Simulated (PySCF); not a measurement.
Isomers of C7H7NO2, one conformer each; single-point electronic energies without zero-point terms and without any empirical dispersion term.

All values: PBE0/pcSseg-1 (PySCF, non-relativistic), each on one gas-phase PBE0-D3(BJ)/def2-SVP geometry that isn't relaxed in the solvent. The solvent is an IEF-PCM continuum (Bondi radii, 1.10 Å for H, scaled by 1.2). Specific hydrogen bonds and non-electrostatic terms are outside this model.

```csv
isomer,"relative energy, gas (kcal/mol)",dipole (D)
`CC(=O)Oc1ccncc1`,0.0,3.43
`CC1=CC([N+](=O)[O-])=CC=C1`,55.7,4.93
```

Q: How do the relative energies look in chloroform (ε = 4.711)?

A: 
| isomer | relative energy, solvent (kcal/mol) | E(solvent) − E(gas) (kcal/mol) | dipole in solvent (D) |
| --- | --- | --- | --- |
| `CC(=O)Oc1ccncc1` | 0.0 | -5.2 | 4.16 |
| `CC1=CC([N+](=O)[O-])=CC=C1` | 56.4 | -4.5 | 5.89 |

The order is unchanged. Conformers: `[CH3:1][C:2](=[O:3])[O:4][c:5]1[cH:6][cH:7][n:8][cH:9][cH:10]1` with C1–C2–O4–C5 177°, C2–O4–C5–C6 1°. `CC(=O)Oc1ccncc1` gains most from the continuum, while `CC1=CC([N+](=O)[O-])=CC=C1` has the largest gas-phase dipole. The gains span 0.7 kcal/mol, the gas-phase energies 55.7 kcal/mol.

Run times: 4 timed runs behind this (PBE0/pcSseg-1 NMR shielding; inputs of 17 atoms) took 25 to 53 s of wall time each, on one thread of Arm Neoverse N1 or Arm Neoverse V2 (where recorded). Some hosts were shared, so the times are rough.
